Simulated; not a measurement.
The gradient vanishes at this geometry of [BH3F]−.

```xyz
5

B      0.0000     0.0357     0.0206
H      1.0200     0.1068     0.7419
H      0.0000     0.9910    -0.7874
H     -1.0200     0.1068     0.7419
F      0.0000    -1.2405    -0.7172
```
Charge -1, spin multiplicity 1.

**Question.** Minimum or saddle, according to PBE/def2-TZVPD, restricted as run?

**Answer.** Minimum. Vibrational wavenumbers (cm⁻¹): 822, 924, 924, 1117, 1117, 1154, 2168, 2168, 2202.
